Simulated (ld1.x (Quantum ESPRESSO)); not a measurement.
# hafnium (Hf): ultrasoft pseudisation with PBE, fully relativistic reference atom.

| Item | Value |
| --- | --- |
| Element | Hf (Z = 72) |
| Generator | ld1.x (Quantum ESPRESSO) 7.5 |
| Type | ultrasoft |
| Functional | PBE |
| Relativity | fully relativistic |
| Frozen core | [Kr] 4d10 |
| Valence charge | 26 |
| Reference configuration | 4f14 5s2 5p6 5d2 6s1.5 6p0 (charge +0.5) |
| Partial waves | 5s (bound): rcut 1.55, rcutus 1.70 bohr; 6s (bound): rcut 1.55, rcutus 1.70 bohr; 5p (bound): rcut 1.95, rcutus 2.50 bohr; 6p (bound, empty): rcut 1.95, rcutus 2.50 bohr; 5d (bound): rcut 2.45, rcutus 3.00 bohr; 5d channel at 1.85 Ry: rcut 2.45, rcutus 3.00 bohr; 4f (bound): rcut 0.85, rcutus 1.10 bohr; 4f channel at 1.75 Ry: rcut 0.85, rcutus 1.10 bohr |
| Local potential | all-electron potential smoothed inside 1.85 bohr (lloc = -1) |
| Core correction | none |
| Augmentation charge | PSQ, inside the norm-conserving radii |

Open shells are filled in proportion to 2j + 1 (rel_dist='average').

All-electron outer shells of the reference configuration (PBE, scalar-relativistic, ld1.x):

| shell | level (eV) | outermost node (bohr) | outermost maximum (bohr) |
| --- | --- | --- | --- |
| 4p | -382.37 | 0.25 | 0.46 |
| 4d | -209.96 | 0.23 | 0.47 |
| 5s | -70.31 | 0.55 | 1.01 |
| 5p | -38.88 | 0.60 | 1.16 |
| 4f | -20.13 | – | 0.45 |
| 6s | -7.95 | 1.36 | 2.85 |
| 5d | -5.81 | 0.67 | 1.69 |
| 6p | -3.77 | 1.65 | 3.80 |

Problem. Is the overlap operator S = 1 + Σ q|β⟩⟨β| positive definite (Bessel basis up to 400 Ry)?

Solution. No: its lowest eigenvalue is -1.084, in the s channel, so the generalised eigenproblem breaks down once the basis is large enough.

Test run stopped at test 1 of 7 (negative rho).

The ghost test of this file was not conclusive. Its overlap operator is not positive definite in a basis up to 400 Ry (lowest eigenvalue s -1.08, p3/2 -0.50), so the file is unfit for use: the generalised eigenproblem breaks down once the basis is large enough, and its test numbers describe a broken file.

Time and hardware: the run behind this took 4.4 s (wall time) on one thread (processor not recorded).
